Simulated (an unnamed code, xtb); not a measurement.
Breaking the O3–H4 bond in CdFHO (SMILES [OH][Cd][F]) (multiplicity 1 held, fragments rigid). Energies count from the point at 0.964 Å.
Geometry at that point (charge 0, multiplicity 1):
```xyz
4

Cd     0.0086     0.0063    -0.0013
F      1.2551     0.9206    -1.1752
O     -1.3176    -0.9670     1.0769
H     -1.1661    -0.8520     2.0216
```

R- and RO- levels are restricted; in cc, def2 and unpolarised 6-31G sets they are followed outwards from rest. Unrestricted levels (U-) break spin symmetry where that is lower. Active spaces are followed from a long bond inwards. Levels need not reach the same state.

Cores are frozen in the correlated methods.

Codes used: unnamed code (Gaussian orbitals); xtb for the GFN methods. Each number belongs to the level named beside it. In def2 rows elements past Kr take small-core potentials, without spin–orbit coupling. The GFN methods have no spin term and hold the electronic entropy of 300 K.

```tsv
level	energy at R = 3.084 Å (kcal/mol)
GFN2-xTB	140.22
R-HF/def2-SVP	214.52
U-MP2/def2-SVP	118.92
R-SCS-MP2/def2-SVP	…
U-SCS-MP2/def2-SVP	117.25
R-CCSD(T)/def2-SVP	102.15
SC-NEVPT2 on CASSCF(4,3)/def2-SVP	118.49
FIC-MRCISD on CASSCF(4,3)/def2-SVP	111.34
FIC-MRCISD+Q on CASSCF(4,3)/def2-SVP	113.46
```

At this stretch restricted coupled cluster breaks down (largest doubles amplitude 0.75): the R-CCSD(T) value, well below the multireference ones, is a failure of the method and not the bond's true energy.

**Question.** Fill in the missing entries.

**Answer.** 
- R-SCS-MP2/def2-SVP, energy at R = 3.084 Å (kcal/mol): 133.90

Doubts at one or more of the structures used: a restricted determinant that unrestricted orbitals would lower (R-HF/def2-SVP, R-SCS-MP2/def2-SVP, R-CCSD(T)/def2-SVP); a spin-contaminated determinant (U-MP2/def2-SVP, U-SCS-MP2/def2-SVP); other coupled-cluster roots lie near (R-CCSD(T)/def2-SVP); active orbitals that take no part (SC-NEVPT2 on CASSCF(4,3)/def2-SVP, FIC-MRCISD on CASSCF(4,3)/def2-SVP, FIC-MRCISD+Q on CASSCF(4,3)/def2-SVP).

The unnamed code is a quantum-chemistry and plane-wave program.
